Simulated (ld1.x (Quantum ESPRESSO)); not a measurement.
## PBE RRKJ dataset for Tb, scalar-relativistic all-electron reference.

The input file (ld1.x (Quantum ESPRESSO) 7.5):

```
&input
   title='Tb', zed=65., rel=1, dft='PBE', iswitch=3,
   config='[Xe] 4f9 5d0 6s2 6p0',
   nld=4, rlderiv=3.60, eminld=-5.0, emaxld=5.0, deld=0.02
 /
 &inputp
   pseudotype=2, tm=.false., rho0=0.01, lloc=1,
   nlcc=.true., new_core_ps=.true., rcore=0.60,
   file_pseudopw='Tb.UPF', file_wfcaegen='ae.wfc', file_wfcncgen='nc.wfc', file_beta='beta', file_chi='chi'
 /
4
5S  1  0   2.00   0.00  2.15  2.15  0.0
5D  3  2   0.00   0.00  3.30  3.30  0.0
4F  4  3   9.00   0.00  0.65  0.65  0.0
5P  2  1   6.00   0.00  2.45  2.45  0.0
 &test
   configts(1)='4f9 5s2 5p6 5d0 6s2 6p0'
 /
```

Command:

```bash
ld1.x < Tb.in > Tb.out
```

Resulting log (shortened: banner, matrices, multipoles, cross overlaps and the repeated all-electron block are left out):

```
[... start of the log left out ...]
      Wfc   5S  rcut= 2.172  Estimated cut-off energy=       11.73 Ry
      Using 4 Bessel functions for this wfc, rho(0) = 0.010
      This function has    0 nodes for 0 < r <    2.172

      Wfc   5D  rcut= 3.322  Estimated cut-off energy=       21.03 Ry
      This function has    0 nodes for 0 < r <    3.322

      Wfc   4F  rcut= 0.654  Estimated cut-off energy=      683.24 Ry
      This function has    0 nodes for 0 < r <    0.654

       Warning: n=2, l=0 expected 1 nodes, found 2
       Setting wfc to zero for this iteration
       (This warning will only be printed once per wavefunction)

     ------------------- End of pseudopotential generation -------------------

     Computing logarithmic derivative in   3.60342

       Warning: n=1, l=0 expected 0 nodes, found 1
       Setting wfc to zero for this iteration
       (This warning will only be printed once per wavefunction)

       Warning: n=4, l=3 expected 0 nodes, found 1
       Setting wfc to zero for this iteration
       (This warning will only be printed once per wavefunction)

       Warning: n=2, l=1 expected 0 nodes, found 1
       Setting wfc to zero for this iteration
       (This warning will only be printed once per wavefunction)

 %%%%%%%%%%%%%%%%%%%%%%%%%%%%%%%%%%%%%%%%%%%%%%%%%%%%%%%%%%%%%%%%%%%%%%%%%%%%%%
     Error in routine run_pseudo (1):
     Errors in PS-KS equation
 %%%%%%%%%%%%%%%%%%%%%%%%%%%%%%%%%%%%%%%%%%%%%%%%%%%%%%%%%%%%%%%%%%%%%%%%%%%%%%

     stopping ...
```

The run stopped because the pseudo-atom solver did not find the valence states with the expected number of nodes, which is the usual sign of a ghost state.

The run took about 0.79 s on one core of a shared server CPU.
